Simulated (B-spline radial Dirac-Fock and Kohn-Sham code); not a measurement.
## Elastic scattering of 2 keV electrons by the free thorium atom

Level of theory: relativistic (Dirac) partial waves in the static field of the Dirac-Fock atom with Furness-McCarthy exchange, without polarisation or absorption potentials; a B-spline atomic structure program.

| θ (°) | dσ/dΩ (a₀²/sr) | Sherman function |
| --- | --- | --- |
| 0 | 608 | 0.000 |
| 1 | 545 | 0.000 |
| 2 | 402 | 0.000 |
| 3 | 260 | 0.000 |
| 5 | 98.5 | 0.000 |
| 7 | 41.5 | 0.000 |
| 10 | 14.8 | 0.000 |
| 15 | 4.55 | 0.005 |
| 20 | 2.01 | 0.011 |
| 25 | 1.08 | 0.008 |
| 30 | 0.652 | -0.008 |
| 40 | 0.288 | -0.058 |
| 50 | 0.170 | -0.020 |
| 60 | 0.123 | 0.105 |
| 70 | 0.0829 | 0.176 |
| 80 | 0.0426 | 0.063 |
| 90 | 0.0286 | -0.345 |
| 100 | 0.0564 | -0.207 |
| 110 | 0.0950 | -0.026 |
| 120 | 0.0896 | 0.090 |
| 130 | 0.0328 | 0.277 |
| 140 | 0.00316 | -0.789 |
| 150 | 0.107 | -0.176 |
| 160 | 0.363 | -0.075 |
| 170 | 0.644 | -0.031 |
| 180 | 0.767 | 0.000 |

Task: What integrated cross sections go with this distribution?

Result: The total elastic cross section is 11.9 a₀², the first transport cross section 1.45 a₀² and the second, weighted with (3/2) sin²θ, 1.42 a₀². The mean deflection is ⟨1 − cos θ⟩ = 0.122, and 5.2 % of the collisions scatter beyond 90°.

On this grid of angles the cross section has minima near 90°, 140°.

Values without a named source are computed, but for edge energies of neutral atoms, which are taken from tables.
